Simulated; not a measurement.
One start relaxed at several levels (unnamed code in def2-TZVP with def2 ECPs; the program runs unrestricted): SbF5, multiplicity 3.

```xyz
6

Sb    -0.0311    -0.0165    -0.0171
F      1.3116    -0.7178     1.1697
F     -1.2689     0.7815    -1.1599
F      0.2255     1.6611     0.8702
F      1.0831    -0.4766    -1.4752
F     -1.3201    -1.2316     0.6122
```
Charge 0, spin multiplicity 3.

Bonds are judged by distance (1.2 times the sum of covalent radii, 1.32 for bridging hydrogen, 1.5 where pieces are held stiffly; atoms across a flat four-ring of two O, N, S or halogen bridges, and doubly bridged s-block atoms, are not joined).

The multiplicity alone is fixed; the levels may sit in different spatial states.

```
level         first stationary point  lowering from it (kcal/mol)               final structure  point group  F–Sb bonds (Å)  lowest mode (cm⁻¹)  rough cost (core-s, shared machine)
------------  ----------------------  ---------------------------  ----------------------------  -----------  --------------  ------------------  -----------------------------------
PBE                          minimum                          0.0  same bonds, square pyramidal           Cs  1.889 to 2.173                  61                                  500
r2SCAN                       minimum                          0.0  same bonds, square pyramidal           Cs  1.859 to 2.124                  59                                 1000
B3LYP (VWN5)                 minimum                          0.0  same bonds, square pyramidal           Cs  1.870 to 2.157                  62                                 1000
PBE0                         minimum                          0.0  same bonds, square pyramidal           Cs  1.853 to 2.124                  64                                 1000
```

Spin–orbit coupling is left out, which matters for heavy atoms.
PBE: At this level the state lies 78.2 kcal/mol above the end found at multiplicity 1.
PBE: At the end point <S²> = 2.00.
r2SCAN: At this level the state lies 85.4 kcal/mol above the end found at multiplicity 1.
r2SCAN, B3LYP (VWN5), PBE0: At the end point <S²> = 2.01.
B3LYP (VWN5): At this level the state lies 84.7 kcal/mol above the end found at multiplicity 1.
PBE0: At this level the state lies 90.3 kcal/mol above the end found at multiplicity 1.
